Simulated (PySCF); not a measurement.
The aim was a calculation of CH₃N₂S (SMILES [NH]C(N)=S), doublet, geometry from GFN2-xTB with PBE0/6-31G* run with PySCF.

Here is a job for PySCF.
```python
from pyscf import gto, scf, dft

mol = gto.Mole()
mol.atom = '''
    N     0.926540   -0.935804    0.872501
    C    -0.029205   -0.357232    0.268196
    N    -1.297675   -0.776740    0.374054
    S     0.278330    1.035925   -0.744927
    H     1.857206   -0.566127    0.747514
    H    -1.502357   -1.574730    0.949530
    H    -2.034963   -0.302743   -0.113281
'''
mol.basis = '6-31g*'
mol.charge = 0
mol.spin = 1
mol.verbose = 4
mol.build()

mf = dft.UKS(mol)
mf.xc = '25*HF + 0.75*PBE, PBE'
mf.kernel()
```

What the program printed (banner, timings and long lists left out):

```
cycle= 8 E= -1806.27039394966  delta_E= -0.74  |g|= 1.22  |ddm|=    1
cycle= 9 E= -1806.37315476107  delta_E= -0.103  |g|= 0.651  |ddm|= 0.354
cycle= 10 E= -1806.39125371095  delta_E= -0.0181  |g|= 0.462  |ddm|= 0.232
cycle= 11 E= -1806.41074305269  delta_E= -0.0195  |g|= 0.406  |ddm|= 0.0767
cycle= 12 E= -1806.37630090582  delta_E= 0.0344  |g|= 0.274  |ddm|= 0.183
cycle= 13 E= -1806.37372111046  delta_E= 0.00258  |g|= 0.188  |ddm|= 0.109
cycle= 14 E= -1806.37750317099  delta_E= -0.00378  |g|= 0.153  |ddm|= 0.0454
cycle= 15 E= -1806.37985050728  delta_E= -0.00235  |g|= 0.158  |ddm|= 0.018
cycle= 16 E= -1806.37764189954  delta_E= 0.00221  |g|= 0.142  |ddm|= 0.0215
cycle= 17 E= -1806.3808040688  delta_E= -0.00316  |g|= 0.126  |ddm|= 0.0337
cycle= 18 E= -1806.39407369378  delta_E= -0.0133  |g|= 0.0742  |ddm|= 0.177
cycle= 19 E= -1806.3961322301  delta_E= -0.00206  |g|= 0.0577  |ddm|= 0.0491
cycle= 20 E= -1806.39760504694  delta_E= -0.00147  |g|= 0.0447  |ddm|= 0.0506
cycle= 21 E= -1806.39824243974  delta_E= -0.000637  |g|= 0.0388  |ddm|= 0.024
cycle= 22 E= -1806.39872628147  delta_E= -0.000484  |g|= 0.0333  |ddm|= 0.0241
cycle= 23 E= -1806.39949355008  delta_E= -0.000767  |g|= 0.0245  |ddm|= 0.0441
cycle= 24 E= -1806.39971740795  delta_E= -0.000224  |g|= 0.0206  |ddm|= 0.0221
cycle= 25 E= -1806.39978802479  delta_E= -7.06e-05  |g|= 0.0204  |ddm|= 0.00879
cycle= 26 E= -1806.39978049582  delta_E= 7.53e-06  |g|= 0.0202  |ddm|= 0.00303
cycle= 27 E= -1806.39979978091  delta_E= -1.93e-05  |g|= 0.0212  |ddm|= 0.00192
cycle= 28 E= -1806.39975997201  delta_E= 3.98e-05  |g|= 0.0185  |ddm|= 0.00515
cycle= 29 E= -1806.39978202122  delta_E= -2.2e-05  |g|= 0.0171  |ddm|= 0.00604
cycle= 30 E= -1806.39978452095  delta_E= -2.5e-06  |g|= 0.0173  |ddm|= 0.00133
cycle= 31 E= -1806.39977215382  delta_E= 1.24e-05  |g|= 0.0166  |ddm|= 0.00456
cycle= 32 E= -1806.39974549129  delta_E= 2.67e-05  |g|= 0.0161  |ddm|= 0.00702
cycle= 33 E= -1806.39975172782  delta_E= -6.24e-06  |g|= 0.0161  |ddm|= 0.000999
cycle= 34 E= -1806.39974869777  delta_E= 3.03e-06  |g|= 0.0163  |ddm|= 0.000937
cycle= 35 E= -1806.39975527352  delta_E= -6.58e-06  |g|= 0.0158  |ddm|= 0.00273
cycle= 36 E= -1806.39982845025  delta_E= -7.32e-05  |g|= 0.0153  |ddm|= 0.0111
cycle= 37 E= -1806.39988447574  delta_E= -5.6e-05  |g|= 0.0152  |ddm|= 0.00746
cycle= 38 E= -1806.39988042724  delta_E= 4.05e-06  |g|= 0.0153  |ddm|= 0.000715
cycle= 39 E= -1806.39984249298  delta_E= 3.79e-05  |g|= 0.0152  |ddm|= 0.00536
cycle= 40 E= -1806.39982875997  delta_E= 1.37e-05  |g|= 0.015  |ddm|= 0.00234
cycle= 41 E= -1806.3997878136  delta_E= 4.09e-05  |g|= 0.0147  |ddm|= 0.00568
cycle= 42 E= -1806.39968048588  delta_E= 0.000107  |g|= 0.0135  |ddm|= 0.017
cycle= 43 E= -1806.39963664146  delta_E= 4.38e-05  |g|= 0.013  |ddm|= 0.00943
cycle= 44 E= -1806.39963261703  delta_E= 4.02e-06  |g|= 0.013  |ddm|= 0.00253
cycle= 45 E= -1806.3996424391  delta_E= -9.82e-06  |g|= 0.0131  |ddm|= 0.00172
cycle= 46 E= -1806.39961646173  delta_E= 2.6e-05  |g|= 0.013  |ddm|= 0.00418
cycle= 47 E= -1806.39960251669  delta_E= 1.39e-05  |g|= 0.013  |ddm|= 0.00254
cycle= 48 E= -1806.3995935653  delta_E= 8.95e-06  |g|= 0.013  |ddm|= 0.00163
cycle= 49 E= -1806.39956875752  delta_E= 2.48e-05  |g|= 0.0129  |ddm|= 0.00408
cycle= 50 E= -1806.39955539524  delta_E= 1.34e-05  |g|= 0.0129  |ddm|= 0.00265
SCF not converged.
SCF energy = -1806.39955539524 after 50 cycles  <S^2> = 1.3076136  2S+1 = 2.4960878
```

### Question
Diagnose this run.

### Answer
Exact exchange was typed in per cent. The run doesn't converge: `SCF not converged.`. Mend: '0.25*HF + 0.75*PBE, PBE'.
```diff
 mf = dft.UKS(mol)
-mf.xc = '25*HF + 0.75*PBE, PBE'
+mf.xc = 'pbe0'
 mf.kernel()
```
The mended run converges to -547.22236 Eh.
